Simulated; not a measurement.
Results of a calculation; reference values are marked as such.
Rn LIII, 34 electrons, occupied as [Ar] 3d10 4s2 4p4. Code: a radial shooting solver on a logarithmic mesh with Libxc functionals. Model: scalar-relativistic Kohn-Sham, LB94 model potential, spin-polarised, spherical densities, finite nucleus; open shells are filled with parallel spins first (spin-orbit coupling, left out, can overturn this in heavy ions); Fermi nuclear charge, rms radius 5.6915 fm.

Unscreened Slater integrals over Kohn-Sham orbitals (hartree). They are taken over the spin-up orbitals. Empty in this configuration: 4d.

F0(4p,4p): 2.6979
F2(4p,4p): 1.3979
F0(4p,4s): 2.7436
G1(4p,4s): 1.8414
F0(4p,3d): 3.4114
F2(4p,3d): 1.0007
G1(4p,3d): 0.32292
G3(4p,3d): 0.32879
F0(4p,4d): 2.7128
F2(4p,4d): 1.3805
G1(4p,4d): 1.7010
G3(4p,4d): 1.0953
F0(4s,4s): 2.7942
F0(4s,3d): 3.4943
G2(4s,3d): 0.34011
F0(4s,4d): 2.7612
G2(4s,4d): 1.3663
F0(3d,3d): 6.1658
F2(3d,3d): 3.1606
F4(3d,3d): 2.0380
F0(3d,4d): 3.4902
F2(3d,4d): 1.0694
F4(3d,4d): 0.54476
G0(3d,4d): 0.33709
G2(3d,4d): 0.43696
G4(3d,4d): 0.34676
F0(4d,4d): 2.7377
F2(4d,4d): 1.3880
F4(4d,4d): 0.94763

Derived for the open shells (J is the average intra-shell exchange parameter used in DFT+U). 4p: J = F2/5 = 0.2796 hartree.

Timing: the calculation behind this needed 0.3 s (wall time) on one thread (processor not recorded).
